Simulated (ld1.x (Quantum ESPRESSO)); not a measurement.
## PBE PAW dataset for actinium, scalar-relativistic all-electron reference.

actinium, PAW, made with ld1.x (Quantum ESPRESSO) 7.5 (PBE, scalar-relativistic). Core [Xe] 4f14 5d10, reference 5f0 6s2 6p6 6d1 7s0 7p0 (charge +2). Waves: 6s (bound): rcut 2.05, rcutus 2.40 bohr; 7s (bound, empty): rcut 2.05, rcutus 2.40 bohr; 6p (bound): rcut 3.30, rcutus 3.65 bohr; 7p (bound, empty): rcut 3.30, rcutus 3.65 bohr; 6d (bound): rcut 3.75, rcutus 4.25 bohr; 6d channel at -0.3 Ry: rcut 3.75, rcutus 4.25 bohr; 5f (bound, empty): rcut 1.10, rcutus 1.55 bohr; 5f channel at 1.7 Ry: rcut 1.10, rcutus 1.55 bohr. Local part: all-electron potential smoothed inside 1.60 bohr (lloc = -2). Core correction: Bessel-smoothed model core inside 1.15 bohr. Augmentation charge: BESSEL, radius 0.95 bohr.

All-electron outer shells of the reference configuration (PBE, scalar-relativistic, ld1.x):

| shell | level (eV) | outermost node (bohr) | outermost maximum (bohr) |
| --- | --- | --- | --- |
| 5p | -187.74 | 0.43 | 0.75 |
| 5d | -92.71 | 0.45 | 0.86 |
| 6s | -53.08 | 0.83 | 1.45 |
| 6p | -32.49 | 0.95 | 1.75 |
| 7s | -13.92 | 1.88 | 3.44 |
| 6d | -13.36 | 1.17 | 2.49 |
| 5f | -12.13 | 0.47 | 1.25 |
| 7p | -9.64 | 2.32 | 4.37 |

Results:

```json
{
  "Configuration tests": "test run stopped at test 1 of 7 (negative rho)",
  "Lowest eigenvalue of the overlap operator": "-0.91 (d channel); it is negative, so in a basis up to 400 Ry S is not positive definite and the file is unfit for use"
}
```

The ghost test of this file was not conclusive. Its overlap operator is not positive definite in a basis up to 400 Ry (lowest eigenvalue p -0.26, d -0.91), so the file is unfit for use: the generalised eigenproblem breaks down once the basis is large enough, and its test numbers describe a broken file.

Generation and tests took about 1.9 s on one core of a shared server CPU.
